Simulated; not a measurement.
CH4O2SSi (`O[SiH2]OC=S`). Charge 0, multiplicity 1.

```xyz
9

O    -0.140   -1.903    0.491
Si    0.139   -0.366    0.952
O    -0.519    0.726   -0.132
C     0.051    1.142   -1.259
S    -0.668    2.072   -2.354
H    -1.035   -2.244    0.505
H    -0.520   -0.023    2.228
H     1.607   -0.204    0.956
H     1.084    0.799   -1.386
```

Question: What are the harmonic wavenumbers in cm⁻¹ at PBE0-D4/def2-TZVP (finite differences of forces, unscaled)? (An estimate is asked.)

Answer: Computed: 58, 80, 169, 256, 321, 401, 639, 756, 812, 849, 907, 931, 933, 973, 1059, 1284, 1424, 2267, 2279, 3065, 3923.

Question: Is this a minimum?

Answer: Yes, all 21 modes are real.

Question: Give the ideal-gas thermochemistry at 298.15 K and 1 bar (rigid rotor, harmonic oscillator; point group C1, symmetry number 1).

Answer: Zero-point energy 139.9 kJ/mol; H(298) − E = 160.3 kJ/mol; entropy 349.9 J/(mol·K), of which translation 167.3, rotation 114.0, vibration 68.7; G(298) − E = 56.0 kJ/mol. Modes under 100 cm⁻¹ are hindered rotations or soft bends, so the harmonic entropy is rough.

Wall times of runs on this molecule (9 atoms): PBE0-D4/def2-TZVP relaxation, 24 s; PBE0-D4/def2-TZVP vibrational analysis, 1.7 min. They ran on 4 threads (processor not recorded). The program was a development build.
